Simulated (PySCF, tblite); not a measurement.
Isomers of C6H7O3P, one GFN2-xTB conformer each. Single-point energies are computed at PBE0/pcSseg-1 (PySCF, gas phase, no added dispersion term), electronic only.

Question: Rank them by PBE0/pcSseg-1 energy, lowest first (kJ/mol).
A. `[CH3:1][O:2][C:3](=[O:4])[c:5]1[o:6][cH:7][p:8][c:9]1[CH3:10]` with C1–O2–C3–O4 0°, O2–C3–C5–O6 0°
B. `[CH3:1][O:2][C:3](=[O:4])[c:5]1[o:6][cH:7][c:8]([CH3:9])[p:10]1` with C1–O2–C3–O4 1°, O2–C3–C5–O6 180°
C. `[CH2:1]=[CH:2][P@:3](=[O:4])([OH:5])[c:6]1[cH:7][cH:8][o:9][cH:10]1` with C1–C2–P3–O4 -4°, C2–P3–O5–H 130°, C2–P3–C6–C7 62°

Answer: C (0.0), A (29.7), B (35.8).

As drawn, the lowest has an O–H bond, a P=O bond and a C=C bond outside aromatic rings, which the highest lacks; the highest has a C=O bond and a C(=O)–O unit, which the lowest lacks. Neighbours about 10 kJ/mol apart or less (COC(=O)c1ocpc1C and COC(=O)c1occ(C)p1) can change places with a better method, another conformer or zero-point energy. GFN2-xTB itself gives, in the same order: 0.0, 112.0, 103.3. Both levels put the same isomer lowest; measured from each level's own lowest isomer, the values differ by up to 82.3 kJ/mol (COC(=O)c1ocpc1C: 112.0 against 29.7).

Q: Which frontier levels, dipoles and rotational constants go with these structures?

A: 
```json
{"SMILES": "C=C[P@](=O)(O)c1ccoc1", "HOMO (eV, PBE0/pcSseg-1)": "-7.12", "LUMO (eV)": "-0.87", "dipole (D)": "2.55", "A, B, C (MHz)": "2171, 760.6, 748.2"}
{"SMILES": "COC(=O)c1ocpc1C", "HOMO (eV, PBE0/pcSseg-1)": "-7.17", "LUMO (eV)": "-1.51", "dipole (D)": "1.41", "A, B, C (MHz)": "2410, 792.1, 600.6"}
{"SMILES": "COC(=O)c1occ(C)p1", "HOMO (eV, PBE0/pcSseg-1)": "-7.17", "LUMO (eV)": "-2.00", "dipole (D)": "2.44", "A, B, C (MHz)": "2968, 707.8, 575.6"}
```

Q: What happens when harmonic zero-point energies from GFN2-xTB frequencies are added?

A: 
| SMILES | ZPE (kJ/mol) | electronic (kJ/mol) | with ZPE (kJ/mol) |
| --- | --- | --- | --- |
| C=C[P@](=O)(O)c1ccoc1 | 311.2 | 0.0 | 0.0 |
| COC(=O)c1ocpc1C | 316.8 | 29.7 | 35.2 |
| COC(=O)c1occ(C)p1 | 316.9 | 35.8 | 41.5 |

The zero-point energies span 5.7 kJ/mol. The order is unchanged.

Wall time of the runs with 17 atoms in the input, where recorded: PBE0/pcSseg-1 NMR shielding in PySCF (3 runs), 38 to 96 s each. They ran on one thread of AMD EPYC or Arm Neoverse V2 (where recorded). Each time covers all that its run computed. Some hosts were shared, so the times are rough.
